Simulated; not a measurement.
`F[SiH2][InH2]` + `O[SiH](O)/C=C/[SiH3]` → `O[SiH](O)/C=C\[SiH2]F` + `[SiH3][InH2]`  (redistribution)

Isolated molecules relaxed with PBE0-D4/def2-TZVP; ΔE leaves out vibrations. CBS: MP2 limit from def2 TZ/QZ plus the TZ coupled-cluster correction, frozen cores. Double bonds are as drawn, so ΔE can hold a change between cis and trans. DFT in def2-TZVPP. def2 core potentials past Kr. For In outer-core shells are correlated without core-valence functions, which leaves a few kJ/mol of doubt a bond. One conformer a species, not always the lowest.

| level | ΔE (kJ/mol) | difference from CCSD(T)/CBS |
| --- | --- | --- |
| ωB97X-V | -25.5 | -0.3 |
| ωB97M-V | -28.0 | -2.8 |
| r2SCAN | -26.0 | -0.8 |
| PBE0 | -23.3 | 1.9 |
| CCSD/def2-TZVPP | -25.0 | 0.2 |
| HF/def2-QZVPP | -14.7 | 10.5 |
| MP2/def2-QZVPP | -25.5 | -0.3 |
| SCS-MP2/def2-QZVPP | -22.6 | 2.6 |
| HF/CBS(def2) | -14.6 | 10.6 |
| CCSD/CBS(def2) | -23.6 | 1.6 |
| CCSD(T)/CBS | -25.2 | 0 |

Largest T1 diagnostic among the species: 0.014.

The D4 term adds −6.4 kJ/mol with B3LYP and −3.4 kJ/mol with PBE0; it sums over pairs of atoms, weighted by their polarisabilities, and B3LYP, whose exchange is more repulsive, gets the larger term. In def2-TZVPP, CCSD(T) changes the Hartree–Fock value by −10.7 kJ/mol (the triples alone add −1.6 kJ/mol) and MP2 changes it by −10.8 kJ/mol.

B3LYP here is the variant with VWN-RPA as its local correlation; programs differ in this.

CCSD(T)/CBS has its own doubt, a few kJ/mol and more with outer-core shells, so smaller differences from it don't rank the levels.

Wall-clock times of runs on species here (7 to 14 atoms): PBE0-D4/def2-TZVPP single point (4 runs), 1.1 to 29 s each on 2 threads, plus one NVIDIA H100 GPU for 2 of the runs; PBE0-D4/def2-TZVP vibrational analysis (2 runs), 37 to 71 s each on 2 threads. They ran on AMD EPYC 7R13 or Arm Neoverse V2 (where recorded). Some hosts and some GPUs were shared, so the times are rough. The program was a development build.
